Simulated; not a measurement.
Correlation energies from several functionals, in hartree. Species: B2+ [He] 2s1; Rn [Rn]; Au+ [Xe] 4f14 5d10; Ac2+ [Rn] 7s1; H 1s1. Calculated with a radial shooting solver on a logarithmic mesh with Libxc functionals: non-relativistic Kohn-Sham, LDA (Slater exchange, Perdew-Wang correlation), spin-polarised, spherical densities, point nucleus. Every spin shell is full or empty, so the densities are truly spherical. Functionals are evaluated on that one density, not self-consistently.

functional	B2+	Rn	Au+	Ac2+	H
PW92	-0.18911	-8.9914	-8.1729	-9.2126	-0.021698
PZ	-0.18828	-9.0017	-8.1790	-9.2236	-0.021838
Wigner	-0.11103	-4.6460	-4.2344	-4.6898	0
PBE	-0.055281	-5.3221	-4.8143	-5.4370	-0.0057148
PW91	-0.065019	-5.7050	-5.1632	-5.8334	-0.0063152
AM05	-0.16542	-8.4808	-7.7014	-8.6953	-0.018959
OP (B88)	-0.072786	-4.5792	-4.1844	-4.6692	0
revTPSS	-0.056238	-5.3654	-4.8515	-5.4764	0

Timing: 5 timed runs behind this took 0.1 to 0.44 s of wall time each (median 0.41 s), on one thread (processor not recorded).
